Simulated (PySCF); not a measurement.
**How methods differ on the excitation energy of Po**

Po [Xe] 4f14 5d10 6s2 6p4 (3P) → Po [Xe] 4f14 5d10 6s2 6p3 6d1 (5D), as a difference of total energies. Calculation: PySCF 2.14, in aug-cc-pVTZ-PP with one added diffuse shell each of d, f type with ECP60MDF (6s5p5d3f, 67 functions); a scalar-relativistic core potential. Correlated levels: valence: 5s2 5p6 5d10 frozen. The calculations carry no spin-orbit coupling.

| method | excitation energy (eV) |
| --- | --- |
| UHF | 5.497 |
| LDA | 6.252 |
| PBE | 5.949 |
| PBE0 | 6.037 |
| r2SCAN | 6.096 |
| wB97M-V | 6.312 |
| B97-3 | 6.164 |
| MP2 (valence) | 5.969 |
| SCS-MP2 (valence) | 6.107 |

Task: Estimate what PW91 gives.

Result: 5.994 eV, closest to MP2 (valence) among the rows shown.

Task: Estimate what BHandHLYP gives.

Result: 6.305 eV, closest to wB97M-V among the rows shown.

Spin-orbit coupling is strong in these open shells (close to jj coupling). The scalar numbers leave it out and a first-order estimate fails, so it can dominate the gap to the real levels.

The promoted electron is Rydberg-like, and one or two diffuse shells describe it only roughly, which tends to raise the upper state.
